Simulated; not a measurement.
Input:

Input:
```yaml
crystal:
  periodic: [false, false, false]
  atoms:
    - {symbol: Ir, position_ang: [-0.00000000, -0.00000000, -0.01998718]}
    - {symbol: H, position_ang: [0.00000000, 0.00000000, 1.53901255]}
basis:
  gaussian:
    orbitals: def2-TZVP
magnetization: {spin_polarized: true, initial_magnetization: 2}
correlation: {method: mp2, electrons: outside_noble_gas}
relax: {f_tol: 0.003, max_steps: 100}
```

**Question.** Predict the final energy.

**Answer.** -104.23168 Eh (MP2/def2-TZVP). The basis has 46 functions.

The spin state was set by rule; other spins were not relaxed.
